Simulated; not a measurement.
As4+, configuration [Ne] 3s2 3p5 3d10 4s1 4p1 (not the ground configuration). All-electron calculation, scalar-relativistic Kohn-Sham, PBEsol, spin-unpolarised, spherical densities, finite nucleus; Fermi nuclear charge, rms radius 4.0968 fm. Program: a radial shooting solver on a logarithmic mesh with Libxc functionals.

Unscreened Slater integrals over Kohn-Sham orbitals (hartree). Empty in this configuration: 4d.

integral,value
"F0(4p,4p)",0.49588
"F2(4p,4p)",0.26490
"F0(4p,4s)",0.52287
"G1(4p,4s)",0.35461
"F0(4p,3d)",0.63519
"F2(4p,3d)",0.14930
"G1(4p,3d)",0.053459
"G3(4p,3d)",0.049447
"F0(4p,3p)",0.63876
"F2(4p,3p)",0.14143
"G0(4p,3p)",0.036993
"G2(4p,3p)",0.043304
"F0(4p,4d)",0.42345
"F2(4p,4d)",0.20974
"G1(4p,4d)",0.25357
"G3(4p,4d)",0.15694
"F0(4s,4s)",0.55612
"F0(4s,3d)",0.70093
"G2(4s,3d)",0.068426
"F0(4s,3p)",0.70549
"G1(4s,3p)",0.053193
"F0(4s,4d)",0.43832
"G2(4s,4d)",0.17359
"F0(3d,3d)",1.4271
"F2(3d,3d)",0.68079
"F4(3d,3d)",0.42773
"F0(3d,3p)",1.4482
"F2(3d,3p)",0.69516
"G1(3d,3p)",0.84411
"G3(3d,3p)",0.52187
"F0(3d,4d)",0.50380
"F2(3d,4d)",0.092448
"F4(3d,4d)",0.040738
"G0(3d,4d)",0.035773
"G2(3d,4d)",0.037443
"G4(3d,4d)",0.027448
"F0(3p,3p)",1.4833
"F2(3p,3p)",0.74388
"F0(3p,4d)",0.50490
"F2(3p,4d)",0.084826
"G1(3p,4d)",0.029130
"G3(3p,4d)",0.024291
"F0(4d,4d)",0.37864
"F2(4d,4d)",0.19838
"F4(4d,4d)",0.13269

Derived for the open shells (J is the average intra-shell exchange parameter used in DFT+U). 3p: J = F2/5 = 0.1488 hartree. 4p: J = F2/5 = 0.05298 hartree.

The calculation behind this took 0.1 s of wall time on one thread (processor not recorded).
